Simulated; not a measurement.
Program: an electronic-structure code.

Input:

```yaml
crystal:
  periodic: [false, false, false]
  atoms:
    - { symbol: B, position_ang: [-0.851832, 1.364001, -0.313621] }
    - { symbol: Al, position_ang: [0.896075, 0.177119, -0.269226] }
    - { symbol: S, position_ang: [1.216002, -0.908551, 1.691236] }
    - { symbol: S, position_ang: [0.362703, -2.204375, 0.236182] }
    - { symbol: H, position_ang: [-0.820655, 2.566106, -0.185094] }
    - { symbol: H, position_ang: [-1.964664, 0.900757, -0.422257] }
    - { symbol: H, position_ang: [2.112877, 0.165248, -1.276018] }
    - { symbol: H, position_ang: [-0.950517, -2.060314, 0.538798] }
basis:
  gaussian: { orbitals: def2-SVP }
hamiltonian:
  xc: cam_b3lyp
md:
  timestep: 4.0
  n_steps: 25
  ensemble: nve
  temperature: 500.0
  initial_velocities: maxwell_boltzmann
  seed: 757771
  friction: 0.01
scf:
  lower_state_search: "off"
```

Command:

```bash
$ dft run input.yaml --threads 2 --pin off --max-ram 3072MiB --backend cpu --events-out ev --progress --plain --runs-dir out
```

Task: What does the program answer?

Result: The input was rejected before any iteration.

```
Error: invalid value for `md.friction`: only applies to ensemble: nvt_langevin or npt_langevin — drop it or switch ensemble
```

The CAM-B3LYP/def2-SVP dynamics run behind this (8 atoms in its input) lasted 0.04 s of wall time on 2 threads of Arm Neoverse N1. The host was shared, so the time is rough. The program was a development build.
